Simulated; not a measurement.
Reactions of H₃IO₃Zr (`[OH][Zr]([OH])([OH])[I]`).

Isolated molecules relaxed with PBE0-D4/def2-TZVP; ΔE leaves out vibrations. CBS: MP2 limit from def2 TZ/QZ plus the TZ coupled-cluster correction, frozen cores. This one scheme is used for every species. DFT in def2-TZVPP. B3LYP here is the variant with VWN-RPA as its local correlation; programs differ in this. def2 core potentials past Kr. For I, Se, Zr outer-core shells are correlated without core-valence functions, which leaves a few kJ/mol of doubt a bond. Scalar relativity is left out up to krypton. Each species was taken in one conformer, which may not be the lowest.

| reaction | CCSD(T)/CBS(def2) (eV) |
| --- | --- |
| `[OH][Zr]([OH])([OH])[I]` + H₂S → `[OH][Zr]([OH])([OH])[SH]` + HI | 0.69 |
| `[OH][Zr]([OH])([OH])[I]` + H–F → `[OH][Zr]([OH])([F])[I]` + H₂O | -0.47 |
| `[OH][Zr]([OH])([OH])[I]` + H–F → `[OH][Zr]([OH])([OH])[F]` + HI | ? |
| `[OH][Zr]([OH])([OH])[I]` + `C[SeH]` → `C[Se][Zr]([OH])([OH])[OH]` + HI | 0.67 |
| `[OH][Zr]([OH])([OH])[I]` + HCl → `[OH][Zr]([OH])([OH])[Cl]` + HI | -0.05 |

(1) Fill in the missing values. (Best estimate.)

Largest T1 diagnostic: 0.017, for `[OH][Zr]([OH])([OH])[SH]`.

Results:

(1) Computed: `[OH][Zr]([OH])([OH])[I]` + H–F → `[OH][Zr]([OH])([OH])[F]` + HI: -0.11 eV.

Wall times of runs on species here: PBE0-D4/def2-TZVP vibrational analysis (12 runs), 0.8 s to 3.1 min each. They ran on 2 to 4 threads of various AMD EPYC and Arm Neoverse processors (where recorded), plus one NVIDIA H100 GPU for one of the runs. Some shared hosts and GPUs; development build.
